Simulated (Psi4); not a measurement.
Input for Psi4:
```
memory 2 GB

molecule mol {
-1 1
O    -0.084315   -0.023475    1.968175
Si    0.066531   -0.026747    0.383010
Cl    1.673772   -0.575417   -0.507613
Cl   -0.352825    1.872557   -0.398039
Cl   -1.449157   -1.220222   -0.333538
}

set {
  basis sto-3g
  reference rks
}

optimize('pbe0')
print_variables()
```

Q: What does this run give for the total energy at the end of the optimisation, number of basis functions, nuclear repulsion energy?

A: 
```yaml
total_energy_at_the_end_of_the_optimisation: -1725.4266 Eh
number_of_basis_functions: 41
nuclear_repulsion_energy: 415.9035 Eh
```

A gas-phase anion may not be bound at this level; its values then depend on the basis.
